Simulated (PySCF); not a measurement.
Someone meant to run HF/def2-SV(P) (PySCF) on Ge₂ (SMILES [Ge]=[Ge]), triplet, at a GFN2-xTB geometry.

PySCF was given this input:
```python
from pyscf import gto, scf

mol = gto.M(
    atom='''
Ge   -0.00000000   -0.00000000   -1.16521925
Ge    0.00000000    0.00000000    1.16521925
''',
    basis='def2-sv(p)',
    spin=2,
    verbose=4,
)

mf = scf.UHF(mol)
mf.kernel
print('E =', mf.e_tot)
```

What the program printed (banner, timings and long lists left out):

```
PySCF version 2.14.0

[INPUT] verbose = 4
[INPUT] num. atoms = 2
[INPUT] num. electrons = 64
[INPUT] charge = 0
[INPUT] spin (= nelec alpha-beta = 2S) = 2
[INPUT] symmetry False subgroup None
[INPUT] Mole.unit = angstrom
[INPUT] Symbol           X                Y                Z      unit          X                Y                Z       unit  Magmom
[INPUT]  1 Ge     0.000000000000   0.000000000000  -1.165219250000 AA    0.000000000000   0.000000000000  -2.201945257571 Bohr   0.0
[INPUT]  2 Ge     0.000000000000   0.000000000000   1.165219250000 AA    0.000000000000   0.000000000000   2.201945257571 Bohr   0.0

nuclear repulsion = 232.521675204937
number of shells = 24
number of NR pGTOs = 148
number of NR cGTOs = 64
basis = def2-sv(p)
ecp = {}
E = 0
```

Question: What went wrong, and how is it mended?

Answer: mf.kernel was named but not called. No SCF is run; the script ends without an error and prints an energy of 0. Mend: mf.kernel().
```diff
 mf = scf.UHF(mol)
-mf.kernel
-print('E =', mf.e_tot)
+mf.kernel()
```
The mended run converges to -4150.14359 Eh. From the default guess it lands on a triplet with unequally filled π orbitals (σ¹π³, ³Πu-like), not on the σ²π² configuration of Ge₂'s ³Σg⁻ ground state.
